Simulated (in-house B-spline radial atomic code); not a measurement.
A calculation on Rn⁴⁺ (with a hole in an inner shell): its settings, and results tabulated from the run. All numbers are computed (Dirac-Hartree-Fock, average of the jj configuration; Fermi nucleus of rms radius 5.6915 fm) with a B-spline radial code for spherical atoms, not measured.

In the input, a minus or plus after the letter marks the j = l - 1/2 or j = l + 1/2 subshell.

Command:
```bash
python run_scf.py task.json out
```
Settings (nuclear radius in fm, mass in u):
```
Z                86
configuration    1s2 2s2 2p6 3s2 3p6 3d10 4s2 4p6 4d10 4f14 5s2 5p6 5d-4 5d+5 6s2 6p3
hamiltonian      dirac
method           hf
spin_polarised   False
nucleus          fermi
rms_radius       5.6915
atomic_mass      222.01758
speed_of_light   137.035999084
```

Output (hartree, bohr):
```
 radial grid: 73 intervals, B-splines of order 8, outer radius 40.8511 bohr

 iter        energy (Eh)    residual
    1      -23592.783589    1.28e+00
    2      -23596.331305    1.33e-01
    3      -23596.560617    4.38e-02
    4      -23596.586841    1.60e-02
    5      -23596.591240    3.74e-03
    6      -23596.591508    6.03e-04
    7      -23596.591512    2.63e-04
    8      -23596.591514    2.76e-05
    9      -23596.591514    1.15e-06
   10      -23596.591514    1.60e-07

 total energy                    -23596.59151
 kinetic                           27940.9166
 electron-nucleus                 -59962.4693
 electron-electron                  8424.9612

 first-order corrections (not in the total)
   Gaunt                            32.8765
   retardation                      -3.4814
   frequency dependence             -0.7166
   self-energy                      25.4757
   Uehling                          -5.7573
   Wichmann-Kroll                    0.2824
   recoil                            0.0342

 orbital      occ     eigenvalue          <r>       <r^2>       <1/r>       r_max    small
 1s1/2      2.000     -3643.0273    0.0150432 0.000315311      109.17    0.009128  1.09e-01
 2s1/2      2.000      -670.7198    0.0624986  0.00469408     27.2407     0.05362  2.54e-02
 2p1/2      2.000      -644.2541    0.0510969  0.00328667     27.1497     0.03895  2.54e-02
 2p3/2      4.000      -543.0231    0.0604832  0.00445751      21.072      0.0471  2.21e-02
 3s1/2      2.000      -168.7421     0.162316   0.0303021     9.98025      0.1509  8.63e-03
 3p1/2      2.000      -156.8069     0.153244   0.0274772      9.8763      0.1404  8.56e-03
 3p3/2      4.000      -133.6411     0.170182    0.033672      8.2862      0.1566  7.59e-03
 3d3/2      4.000      -114.4823     0.147627   0.0255864     8.16801      0.1213  7.45e-03
 3d5/2      6.000      -109.6687      0.15273   0.0272588     7.82529      0.1257  7.19e-03
 4s1/2      2.000       -43.2126     0.356197    0.143263     4.24218      0.3379  3.01e-03
 4p1/2      2.000       -37.9194      0.35639    0.144557     4.13071       0.335  2.91e-03
 4p3/2      4.000       -32.0156         0.39    0.172812     3.60338      0.3666  2.57e-03
 4d3/2      4.000       -23.4482     0.391112    0.176431     3.40952      0.3567  2.36e-03
 4d5/2      6.000       -22.3282     0.402253    0.186439     3.28733      0.3665  2.26e-03
 4f5/2      6.000       -11.0911     0.402945    0.191829     2.97766      0.3195  1.90e-03
 4f7/2      8.000       -10.8211     0.408408    0.196881     2.93337      0.3239  1.86e-03
 5s1/2      2.000       -10.2526     0.772431    0.666483     1.79852      0.7227  8.53e-04
 5p1/2      2.000        -8.2562     0.814557    0.744966     1.68422      0.7513  7.68e-04
 5p3/2      4.000        -6.9649     0.891085    0.891145     1.49944      0.8201  6.61e-04
 5d3/2      4.000        -3.9876      1.03102     1.20833     1.27133      0.9113  4.95e-04
 5d5/2      5.000        -3.8036      1.06182     1.28162     1.22972      0.9378  4.71e-04
 6s1/2      2.000        -2.5863      1.74104     3.37421    0.750026       1.601  1.97e-04
 6p1/2      1.000        -2.0475      1.92815     4.14668    0.672085        1.76  1.63e-04
 6p3/2      2.000        -1.8309      2.10739     4.94377    0.605335       1.929  1.37e-04
```

Time taken, with all properties: 1.6 s on 1 thread of Arm Neoverse V1, with other jobs on the host.

For the Dirac Hamiltonian the kinetic term is c α·p + (β - 1)c².
